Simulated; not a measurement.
Reaction (substitution at a C–O bond): `COC(O)[SeH]` + `[CH2]1[NH][AlH]1` → `C[N]1[CH2][AlH]1` + `OC(O)[SeH]`

Gas-phase electronic energies from the program, PBE0-D4/def2-TZVP geometries. CCSD(T)/CBS adds triple-zeta CCSD(T) − MP2 to the extrapolated MP2 energy (def2 sets, frozen cores). DFT in def2-TZVPP. B3LYP here is the variant with VWN-RPA as its local correlation; programs differ in this. HSE06 is defined as in plane-wave codes. For Se outer-core shells are correlated without core-valence functions, which leaves a few kJ/mol of doubt a bond. Scalar relativity is left out up to krypton. Each species was taken in one conformer, which may not be the lowest.

`COC(O)[SeH]`:

```xyz
11

C    -1.203   -0.938   -0.656
O    -0.819    0.231    0.045
C     0.526    0.477   -0.010
O     1.196   -0.523    0.690
Se    0.889    2.278    0.712
H    -0.791   -1.836   -0.189
H    -0.873   -0.890   -1.701
H    -2.291   -0.974   -0.626
H     0.877    0.529   -1.055
H     2.125   -0.280    0.753
H     0.364    1.925    2.037
```

`[CH2]1[NH][AlH]1`:

Z-matrix (Å, degrees):
```
C
Al 1 1.919
N 1 1.507 2 58.8
H 1 1.093 2 122.8 3 101.9
H 1 1.093 2 122.8 3 -101.9
H 2 1.571 1 166.1 3 -180.0
H 3 1.005 1 121.0 2 180.0
```

`C[N]1[CH2][AlH]1`:

Z-matrix (Å, degrees):
```
C
N 1 1.423
H 1 1.093 2 110.4
H 1 1.100 2 111.7 3 120.1
H 1 1.100 2 111.7 3 -120.1
C 2 1.502 1 120.5 3 -180.0
Al 2 1.723 1 167.0 3 0.1
H 6 1.096 2 114.6 1 -64.5
H 6 1.096 2 114.6 1 64.5
H 7 1.572 2 145.6 1 -0.1
```

`OC(O)[SeH]`:

Z-matrix (Å, degrees):
```
C
O 1 1.373
Se 1 2.016 2 112.5
O 1 1.373 2 105.2 3 -122.9
H 1 1.101 2 112.3 3 114.7
H 2 0.961 1 108.2 3 -50.9
H 3 1.468 1 92.4 2 -59.4
H 4 0.961 1 108.3 2 174.4
```

```tsv
level	ΔE (kJ/mol)	difference from CCSD(T)/CBS
LDA (SPW92)	-31.3	-10.0
PBE-D4	-30.8	-9.5
revPBE-D4	-31.5	-10.2
BLYP-D4	-26.5	-5.2
r2SCAN-D4	-27.4	-6.1
B97M-V	-24.3	-3.0
PBE0-D4	-27.9	-6.6
B3LYP-D4	-24.2	-2.9
r2SCANh-D4	-26.7	-5.4
r2SCAN0-D4	-25.7	-4.4
HSE06-D4	-28.3	-7.0
BHLYP-D4	-20.3	1.0
CAM-B3LYP-D4	-19.7	1.6
ωB97M-V	-20.4	0.9
B2PLYP	-23.4	-2.1
PBE	-30.7	-9.4
BLYP	-25.9	-4.6
r2SCAN	-27.5	-6.2
PBE0	-27.9	-6.6
B3LYP	-23.8	-2.5
r2SCANh	-26.8	-5.5
r2SCAN0	-25.8	-4.5
HSE06	-28.2	-6.9
BHLYP	-19.8	1.5
LC-ωPBE	-20.7	0.6
RPA@PBE/def2-TZVPP	-17.7	3.6
HF/def2-SVP	-17.3	4.0
MP2/def2-SVP	-28.8	-7.5
CCSD/def2-SVP	-23.2	-1.9
CCSD(T)/def2-SVP	-24.5	-3.2
HF/def2-TZVPP	-14.8	6.5
SCS-MP2/def2-TZVPP	-22.2	-0.9
CCSD/def2-TZVPP	-19.9	1.4
CCSD(T)/def2-TZVPP	-21.4	-0.1
HF/def2-QZVPP	-14.1	7.2
MP2/def2-QZVPP	-25.3	-4.0
SCS-MP2/def2-QZVPP	-22.0	-0.7
HF/CBS(def2)	-14.0	7.3
MP2/CBS(def2)	-25.5	-4.2
CCSD/CBS(def2)	-19.9	1.4
CCSD(T)/CBS	-21.3	0
```

(1) What do rigid-rotor, harmonic-oscillator terms from PBE0-D4/def2-TZVP frequencies (298.15 K, 1 bar) make of the CCSD(T)/CBS value? (An estimate is asked.)

Largest T1 diagnostic among the species: 0.015.

## Answers

(1) The calculation gave: ΔZPE = +0.5 kJ/mol, ΔH = -20.9 kJ/mol, ΔS = 2 J/(mol·K), ΔG = -21.6 kJ/mol.

Leaving LDA and LC-ωPBE aside and taking each functional with its dispersion term where it has one, the values, not all of them listed here, spread over 12.7 kJ/mol, from revPBE-D4 to ωB97X-V. In def2-TZVPP, CCSD(T) changes the Hartree–Fock value by −6.6 kJ/mol (the triples alone add −1.4 kJ/mol) and MP2 changes it by −10.8 kJ/mol.

CCSD(T)/CBS has its own doubt, a few kJ/mol and more with outer-core shells, so smaller differences from it don't rank the levels.

Wall times of runs on species here (7 to 11 atoms): BLYP-D4/def2-TZVPP single point (4 runs), 1.2 to 2.9 s each; PBE0-D4/def2-TZVPP single point (4 runs), 1.4 to 4.2 s each; B3LYP-D4/def2-TZVPP single point (4 runs), 1.9 to 6.5 s each; CCSD(T)/def2-SVP single point (4 runs), 0.65 to 12 s each; wB97M-V/def2-TZVPP single point (4 runs), 6 to 13 s each; PBE0-D4/def2-TZVP vibrational analysis (4 runs), 42 s to 2.9 min each. They ran on 2 to 4 threads of Arm Neoverse V2 or Intel Xeon 6975P-C. The hosts were shared, so the times are rough. The program was a development build.
